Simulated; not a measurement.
C$_{2}$H$_{5}$GaGe (`C#[C][GeH2][GaH2]`). The species carries charge 0 and has multiplicity 1. Geometry: relaxed with PBE0-D4/def2-TZVP.

```xyz
9

C     0.283   -1.366   -2.078
C    -0.269   -0.879   -1.122
Ge   -1.006   -0.038    0.425
Ga    0.904    1.218    1.303
H     0.752   -1.807   -2.928
H    -2.197    0.815   -0.046
H    -1.539   -1.155    1.339
H     1.894    0.532    2.309
H     1.177    2.679    0.798
```

Problem. What is the dipole moment at ωB97M-V/def2-TZVPP? (Estimate.)

Solution. The program gave: 0.61 D, with components (0.27, 0.38, 0.41) D in this frame, pointing from negative to positive charge.

Problem. And with PBE, r2SCAN, B3LYP? (Best estimate.)

Solution. The program gave: PBE 0.57 D, r2SCAN 0.57 D, B3LYP 0.59 D.

Problem. Give the Mulliken charges with ωB97M-V, B3LYP, r2SCAN in def2-TZVPP. (Estimate.)

Solution. The program gave:
| atom | ωB97M-V | B3LYP | r2SCAN |
| --- | --- | --- | --- |
| C1 | -0.23 | -0.14 | -0.25 |
| C2 | -0.20 | -0.28 | -0.14 |
| Ge3 | -0.04 | 0.05 | 0.01 |
| Ga4 | 0.23 | 0.23 | 0.30 |
| H5 | 0.22 | 0.24 | 0.21 |
| H6 | 0.04 | 0.01 | 0.01 |
| H7 | 0.04 | 0.01 | 0.01 |
| H8 | -0.03 | -0.05 | -0.07 |
| H9 | -0.03 | -0.05 | -0.07 |

B3LYP here is the variant with VWN-RPA as its local correlation; programs differ in this.

Wall-clock times of runs on this molecule (9 atoms): PBE0-D4/def2-TZVPP single point, 2.7 s; B97M-V/def2-TZVPP single point, 8.5 s; wB97M-V/def2-TZVPP single point, 10 s; PBE0-D4/def2-TZVP relaxation, 83 s; PBE0-D4/def2-TZVP vibrational analysis, 2 min. They ran on 4 threads of Arm Neoverse V2. The hosts were shared, so the times are rough. The program was a development build.
